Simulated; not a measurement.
The numbers below are computed, except where a source is named.
The dubnium ion Db5+, configuration [Rn] 5f14. Code: a radial shooting solver on a logarithmic mesh with Libxc functionals. Model: Dirac Kohn-Sham, PBE, spin-unpolarised, spherical densities, finite nucleus; Fermi nuclear charge, rms radius 5.96 fm (estimated from 0.836 A^(1/3) + 0.57 fm).

Spin-orbit splittings of the eigenvalues, e(l+1/2) - e(l-1/2), with zeta = 2 splitting/(2l+1) and mean radii in bohr:

2p: occ. 6; splitting (eV) 7571; zeta (eV) 5048; <r> j=l-1/2 0.03592; <r> j=l+1/2 0.04810
3p: occ. 6; splitting (eV) 1803; zeta (eV) 1202; <r> j=l-1/2 0.1111; <r> j=l+1/2 0.1328
3d: occ. 10; splitting (eV) 331.9; zeta (eV) 132.8; <r> j=l-1/2 0.1136; <r> j=l+1/2 0.1197
4p: occ. 6; splitting (eV) 500.1; zeta (eV) 333.4; <r> j=l-1/2 0.2531; <r> j=l+1/2 0.2937
4d: occ. 10; splitting (eV) 85.91; zeta (eV) 34.36; <r> j=l-1/2 0.2861; <r> j=l+1/2 0.2974
4f: occ. 14; splitting (eV) 24.53; zeta (eV) 7.010; <r> j=l-1/2 0.2781; <r> j=l+1/2 0.2834
5p: occ. 6; splitting (eV) 135.1; zeta (eV) 90.08; <r> j=l-1/2 0.5285; <r> j=l+1/2 0.6120
5d: occ. 10; splitting (eV) 19.69; zeta (eV) 7.874; <r> j=l-1/2 0.6598; <r> j=l+1/2 0.6871
5f: occ. 14; splitting (eV) 3.377; zeta (eV) 0.9650; <r> j=l-1/2 0.8774; <r> j=l+1/2 0.9009
6p: occ. 6; splitting (eV) 23.86; zeta (eV) 15.91; <r> j=l-1/2 1.202; <r> j=l+1/2 1.430

Cost: the run behind this needed 0.19 s (wall time) on one thread (processor not recorded).
